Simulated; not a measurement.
Harmonic frequencies (cm⁻¹) at PBE0-D4/def2-TZVP from the program: 35, 73, 99, 130, 212, 259, 346, 488, 504, 608, 640, 676, 747, 770, 790, 843, 913, 938, 944, 1026, 1047, 1104, 1234, 1322, 1420, 1444, 1457, 2213, 2238, 2579, 2708, 3024, 3045, 3086, 3117, 3122.

Each molecule was computed in one conformer, which needn't be the lowest.

Q: Which molecule is it?
A. `CB[SiH](C)S`
B. `CBC[SiH2]S`
C. `BC(C)[SiH2]S`
D. `BCS[SiH2]C`

A: B.

Wall-clock times of runs on species here: PBE0-D4/def2-TZVP vibrational analysis (4 runs), 2.7 to 4.6 min each. They ran on 4 threads of Arm Neoverse V2 or Intel Xeon Platinum 8375C (where recorded). Some shared hosts; development build.
